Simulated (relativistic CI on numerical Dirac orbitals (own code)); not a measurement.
Radial parameters of Bh³⁺

Method of calculation: Dirac-Coulomb-Breit CI, separate exchange-only KLI orbitals for each configuration, model QED (radiative potential, 1s self-energy scaled to tabulated hydrogen-like ionisation energies), valence Slater integrals scaled by 0.85, P86 correlation energy added to each configuration (own radial code, finite nucleus).

Slater integrals F^k, G^k are unscaled and averaged over j, outside the closed core [Xe] 4f14 5d10 5f14 6s2; ζ comes from projecting the Hamiltonian with its Breit term on Σ l·s of the shell.

- 6p⁶6d⁴: F^2(6d,6d) = 55730, F^4(6d,6d) = 37347, ζ(6d) = 5253.5 cm⁻¹; <r>(6d) = 1.906, <r^2>(6d) = 4.139 (bohr units).
- 6p⁶6d²7s²: F^2(6d,6d) = 56739, F^4(6d,6d) = 38080, ζ(6d) = 5828.3 cm⁻¹; <r>(6d) = 1.873, <r^2>(6d) = 3.995 (bohr units).
- 6p⁶6d³7p: F^2(6d,6d) = 56910, F^4(6d,6d) = 38218, ζ(6d) = 5948.7, F^2(6d,7p) = 29476, G^1(6d,7p) = 16670, G^3(6d,7p) = 12983, ζ(7p) = 20186 cm⁻¹; <r>(6d) = 1.869, <r^2>(6d) = 3.98, <r>(7p) = 3.174, <r^2>(7p) = 11.26 (bohr units).

(1) Give the Racah parameters of the d shell in 6p⁶6d⁴.

In this model ζ of a weakly bound d, f or g electron outside closed shells comes out too small, for d by up to a factor of two or three and at times with the wrong sign; that of an outer p electron is too small as well.

Correlation outside the listed configurations is missing or only estimated: errors of thousands of cm⁻¹ between configurations and terms are usual at this charge. Rates and lifetimes follow the computed energies and can be off by large factors. The fine structure of a lone outer electron comes out too small, for d and f at times inverted, and misplaced configurations move strength between like terms.

Averages of the first 10 configurations, taken without configuration mixing, which lowers the lowest level and can move excited configurations by several eV; other configurations of the list can lie among them:

| Configuration | Parity | States | Average energy above the lowest level (eV) |
| --- | --- | --- | --- |
| 6p⁶6d⁴ | even | 210 | 5.0 |
| 6p⁶6d²7s² | even | 45 | 7.2 |
| 6p⁶6d³7p | odd | 720 | 15.6 |
| 6p⁶6d²7s7p | odd | 540 | 16.8 |
| 6p⁶6d³6f | odd | 1680 | 26.6 |
| 6p⁶6d³8s | even | 240 | 23.8 |
| 6p⁶6d³7d | even | 1200 | 24.9 |
| 6p⁶6d²6f² | even | 4095 | 51.2 |
| 6p⁶6d²7s8s | even | 180 | 25.7 |
| 6p⁶6d³8p | odd | 720 | 27.3 |

## Answers

(1) B = F²/49 − 5F⁴/441 = 714 cm⁻¹ and C = 35F⁴/441 = 2964 cm⁻¹; values fitted to spectra at such low charge are typically 15 to 30 % smaller.

Run time: the run behind this needed 3.3 s of wall time on one thread (processor not recorded).
